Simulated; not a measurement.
Ga(PH3)Me3 (C3H12GaP). Total charge 0; singlet. Geometry PBE-D4/def2-SVP; atoms count from 1.

```xyz
17

C     1.840   -0.730   -0.789
C    -0.340    1.935   -0.830
C    -1.560   -1.286   -0.721
Ga   -0.017   -0.021   -0.535
P     0.045    0.067    2.096
H     1.083    0.806    2.753
H     0.182   -1.131    2.872
H    -1.046    0.621    2.843
H     2.026   -0.864   -1.876
H     1.987   -1.721   -0.312
H     2.617   -0.036   -0.408
H    -0.362    2.133   -1.923
H     0.464    2.569   -0.403
H    -1.312    2.273   -0.417
H    -2.491   -0.892   -0.264
H    -1.347   -2.283   -0.285
H    -1.769   -1.439   -1.801
```

Another isomer (singlet) lies 0.35 eV lower at PBE0-D4/def2-TZVP; other spin states weren't run for this one.

Estimate the Mulliken populations from the PBE0/def2-TZVP orbitals of the program.


```json
{"atom": "C1", "charge (e)": "-0.56"}
{"atom": "C2", "charge (e)": "-0.56"}
{"atom": "C3", "charge (e)": "-0.56"}
{"atom": "Ga4", "charge (e)": "0.37"}
{"atom": "P5", "charge (e)": "-0.18"}
{"atom": "H6", "charge (e)": "0.11"}
{"atom": "H7", "charge (e)": "0.11"}
{"atom": "H8", "charge (e)": "0.11"}
{"atom": "H9", "charge (e)": "0.13"}
{"atom": "H10", "charge (e)": "0.13"}
{"atom": "H11", "charge (e)": "0.13"}
{"atom": "H12", "charge (e)": "0.13"}
{"atom": "H13", "charge (e)": "0.13"}
{"atom": "H14", "charge (e)": "0.13"}
{"atom": "H15", "charge (e)": "0.13"}
{"atom": "H16", "charge (e)": "0.13"}
{"atom": "H17", "charge (e)": "0.13"}
```
Mulliken values and Mayer orders depend strongly on the basis.

And the Mayer bond orders between bonded heavy atoms (over 0.3)?

C1–Ga4 0.94 (2.00 Å); C2–Ga4 0.94 (2.00 Å); C3–Ga4 0.94 (2.00 Å); Ga4–P5 0.32 (2.63 Å).
